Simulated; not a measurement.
Relaxations of different proposals for one formula. [boron monoxide dimer]+. Multiplicity 2 throughout.

Atoms are numbered as in this geometry, which each start damages in one way:

```xyz
4

O     -1.9775    -0.0312    -0.2799
B     -0.8014    -0.0129    -0.1125
B      0.8013     0.0130     0.1126
O      1.9776     0.0312     0.2798
```
Charge +1, spin multiplicity 2.

A. bond O1-B2 stretched by 0.9 A
B. bond B2-B3 stretched by 0.9 A
C. positions of O1 and B3 exchanged
D. all coordinates scaled by 0.88

Q: Which candidates end with the intended bonds (PBE/def2-TZVP, unrestricted as run)?

A: A, B, D. The others end as: C → lost B–O; formed O–O (bonds: 1 B–B, 1 B–O, 1 O–O).

```
   first stationary point  ΔE (kcal/mol)
-  ----------------------  -------------
A                 minimum            0.0
B                 minimum            0.0
C                 minimum          136.0
D                 minimum            0.0
```

ΔE is the electronic energy of the final structure above the lowest one found. Bonds are judged by distance (1.2 times the sum of covalent radii, 1.32 for bridging hydrogen, 1.5 where pieces are held stiffly; atoms across a flat four-ring of two O, N, S or halogen bridges, and doubly bridged s-block atoms, are not joined). A few starts can't show that the lowest structure is among them.
A, B, D: This linear structure has bending modes that are not degenerate, as happens for one component of a Π or Δ state; one real determinant describes such a state only in part.
A, B, D: The multiplicity was held at 2; other spin states were not compared, and one may lie lower.
C: <S²> is 1.04 against 0.75 for a pure state.
